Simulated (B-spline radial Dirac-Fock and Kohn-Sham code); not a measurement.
Form factor and incoherent scattering function of Pa⁶⁶⁺

System: Pa⁶⁶⁺, configuration [Ar] 3d7.

The computed values come from an atomic code on a B-spline grid: configuration-average Dirac-Fock orbitals. f₀ is the Fourier transform of the spherical electron density, S the Waller-Hartree incoherent function, and s = sin θ/λ. The electron scattering factor follows from the Mott-Bethe formula f_e = 0.023934 Å⁻¹·(Z − f₀)/s².

```csv
s (Å⁻¹),f₀,S,f_e (Å)
0,25.000,0.000,–
0.05,24.993,0.006,631.923
0.1,24.973,0.024,158.030
0.15,24.939,0.055,70.272
0.2,24.891,0.097,39.556
0.25,24.830,0.151,25.339
0.3,24.756,0.217,17.617
0.35,24.668,0.295,12.960
0.4,24.568,0.384,9.937
0.45,24.455,0.484,7.865
0.5,24.329,0.594,6.383
0.6,24.042,0.846,4.452
0.7,23.709,1.138,3.287
0.8,23.332,1.464,2.531
0.9,22.916,1.824,2.012
1,22.462,2.211,1.640
1.1,21.976,2.624,1.365
1.2,21.461,3.058,1.156
1.4,20.359,3.973,0.863
1.6,19.188,4.929,0.671
1.8,17.980,5.900,0.539
2,16.764,6.865,0.444
2.5,13.852,9.147,0.295
3,11.339,11.147,0.212
3.5,9.352,12.840,0.160
4,7.882,14.259,0.124
5,6.111,16.477,0.081
6,5.174,18.131,0.057
```

f₀ starts at the number of electrons, 25, and has fallen to half at s ≈ 2.77 Å⁻¹. The sum of ⟨r²⟩ over the electrons is 0.3709 bohr². For an ion f_e diverges as s goes to zero, because of the net charge.
